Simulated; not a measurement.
Species: the platinum ion Pt8+. Configuration: [Xe] 4f14 5d2. Method: scalar-relativistic Kohn-Sham, exchange-only PBE, spin-unpolarised, spherical densities, point nucleus; computed with a radial shooting solver on a logarithmic mesh with Libxc functionals.

Normalised radial functions P(r) = r R(r), r in bohr:

| r | 4s |
|---|---|
| 0.000863 | 0.1607 |
| 0.00134 | 0.2208 |
| 0.002081 | 0.2957 |
| 0.003205 | 0.3781 |
| 0.004976 | 0.4529 |
| 0.007726 | 0.4768 |
| 0.012 | 0.3785 |
| 0.01863 | 0.0803 |
| 0.02892 | -0.3967 |
| 0.04491 | -0.7422 |
| 0.06973 | -0.3683 |
| 0.1083 | 0.7272 |
| 0.1681 | 0.9250 |
| 0.261 | -0.8089 |
| 0.4053 | -1.8389 |
| 0.6293 | -0.8676 |
| 0.9771 | -0.1144 |
| 1.517 | -0.0030 |
| 2.356 | 0.0000 |
| 3.658 | 0.0000 |
| 5.68 | 0.0000 |

4s: eigenvalue -820.19 eV, 3 radial nodes at r = 0.0202, 0.0819, 0.220 bohr, <r> = 0.415 bohr, 90 % of the charge inside 0.595 bohr.

The run behind this took 0.14 s on one thread (processor not recorded).
